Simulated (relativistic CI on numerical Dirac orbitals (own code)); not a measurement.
**Inner-shell lines of Cn XCI**

Computed by Dirac-Coulomb-Breit CI, KLI orbitals optimised for each configuration, a model potential for QED, unscaled Slater integrals (own radial code, finite nucleus).

CI space (outside the closed core 2s2 2p6 3s2 3p6): 1s²3d⁴, 1s3d⁴4p. Levels of other configurations are missing.

The table holds the strongest lines. The upper levels have an inner-shell vacancy. Auger decay, open to those above the ionisation limit, is not computed, and radiative decays to configurations outside the model are missing too. Absolute energies can be off by a few tenths of a per cent, so close lines can change order. LS names give the leading component, which can be well under half, for lower levels too. Brackets number the levels in order of energy.

| λ (Å) | Upper | Lower | A (s⁻¹) | gA (s⁻¹) |
| --- | --- | --- | --- | --- |
| 0.065211 | 1s3d⁴4p ³I°7 [58] | 1s²3d⁴ ¹I6 [11] | 3.58e+15 | 5.37e+16 |
| 0.0652104 | 1s3d⁴4p ³H°6 [57] | 1s²3d⁴ ³H5 [10] | 3.15e+15 | 4.10e+16 |
| 0.0652031 | 1s3d⁴4p ³I°7 [109] | 1s²3d⁴ ³H6 [22] | 3.58e+15 | 5.37e+16 |
| 0.0648313 | 1s3d⁴4p ³D°2 [150] | 1s²3d⁴ ⁵D1 [2] | 8.69e+15 | 4.34e+16 |
| 0.0648301 | 1s3d⁴4p ³G°5 [166] | 1s²3d⁴ ¹G4 [3] | 4.43e+15 | 4.88e+16 |
| 0.0648297 | 1s3d⁴4p ³F°3 [179] | 1s²3d⁴ ³F3 [5] | 7.38e+15 | 5.17e+16 |
| 0.0648295 | 1s3d⁴4p ³F°3 [176] | 1s²3d⁴ ¹D2 [4] | 6.56e+15 | 4.59e+16 |
| 0.0648291 | 1s3d⁴4p ³G°4 [180] | 1s²3d⁴ ³F3 [5] | 7.55e+15 | 6.80e+16 |
| 0.0648285 | 1s3d⁴4p ³G°5 [170] | 1s²3d⁴ ¹G4 [3] | 3.73e+15 | 4.10e+16 |
| 0.064824 | 1s3d⁴4p ⁵F°4 [221] | 1s²3d⁴ ⁵D3 [9] | 7.80e+15 | 7.02e+16 |
| 0.064824 | 1s3d⁴4p ³G°5 [214] | 1s²3d⁴ ³H4 [8] | 3.83e+15 | 4.21e+16 |
| 0.0648235 | 1s3d⁴4p ³F°4 [277] | 1s²3d⁴ ³F4 [17] | 7.40e+15 | 6.66e+16 |
| 0.0648228 | 1s3d⁴4p ¹F°3 [287] | 1s²3d⁴ ¹D2 [18] | 8.24e+15 | 5.77e+16 |
| 0.0648228 | 1s3d⁴4p ³G°5 [278] | 1s²3d⁴ ³F4 [17] | 8.14e+15 | 8.95e+16 |
| 0.0648224 | 1s3d⁴4p ³D°3 [279] | 1s²3d⁴ ³F4 [17] | 7.16e+15 | 5.01e+16 |
| 0.0648223 | 1s3d⁴4p ³G°3 [275] | 1s²3d⁴ ³F2 [16] | 7.37e+15 | 5.16e+16 |
| 0.0648222 | 1s3d⁴4p ³H°5 [257] | 1s²3d⁴ ³G4 [13] | 7.77e+15 | 8.54e+16 |
| 0.0648222 | 1s3d⁴4p ³H°6 [229] | 1s²3d⁴ ³H5 [10] | 5.87e+15 | 7.63e+16 |
| 0.0648222 | 1s3d⁴4p ¹I°6 [234] | 1s²3d⁴ ¹I6 [11] | 5.38e+15 | 7.00e+16 |
| 0.0648217 | 1s3d⁴4p ¹K°7 [237] | 1s²3d⁴ ¹I6 [11] | 7.59e+15 | 1.14e+17 |
| 0.0648191 | 1s3d⁴4p ³F°4 [312] | 1s²3d⁴ ³G5 [23] | 4.63e+15 | 4.17e+16 |
| 0.0648182 | 1s3d⁴4p ⁵F°4 [307] | 1s²3d⁴ ⁵D3 [21] | 7.49e+15 | 6.74e+16 |
| 0.0648178 | 1s3d⁴4p ⁵F°5 [303] | 1s²3d⁴ ⁵D4 [20] | 7.10e+15 | 7.81e+16 |
| 0.0648176 | 1s3d⁴4p ³H°6 [315] | 1s²3d⁴ ³H6 [22] | 3.61e+15 | 4.69e+16 |
| 0.0648163 | 1s3d⁴4p ³G°5 [320] | 1s²3d⁴ ³G5 [23] | 3.65e+15 | 4.01e+16 |
| 0.0648162 | 1s3d⁴4p ¹F°3 [372] | 1s²3d⁴ ¹D2 [31] | 7.10e+15 | 4.97e+16 |
| 0.0648161 | 1s3d⁴4p ³G°3 [340] | 1s²3d⁴ ³F2 [25] | 5.95e+15 | 4.16e+16 |
| 0.0648161 | 1s3d⁴4p ³F°4 [343] | 1s²3d⁴ ³D3 [26] | 7.17e+15 | 6.45e+16 |
| 0.0648157 | 1s3d⁴4p ³H°6 [324] | 1s²3d⁴ ³G5 [23] | 5.02e+15 | 6.52e+16 |
| 0.0648154 | 1s3d⁴4p ³I°7 [322] | 1s²3d⁴ ³H6 [22] | 7.75e+15 | 1.16e+17 |
| 0.0648152 | 1s3d⁴4p ¹H°5 [366] | 1s²3d⁴ ¹G4 [28] | 7.89e+15 | 8.67e+16 |
| 0.0648138 | 1s3d⁴4p ³G°4 [374] | 1s²3d⁴ ³F3 [29] | 5.45e+15 | 4.90e+16 |
| 0.0648111 | 1s3d⁴4p ³G°5 [381] | 1s²3d⁴ ³F4 [32] | 8.87e+15 | 9.76e+16 |
| 0.0648095 | 1s3d⁴4p ³D°3 [391] | 1s²3d⁴ ³P2 [33] | 7.64e+15 | 5.35e+16 |
| 0.0648095 | 1s3d⁴4p ³F°4 [384] | 1s²3d⁴ ³F4 [32] | 6.65e+15 | 5.99e+16 |

The run behind this needed 0.45 s of wall time on one thread (processor not recorded).
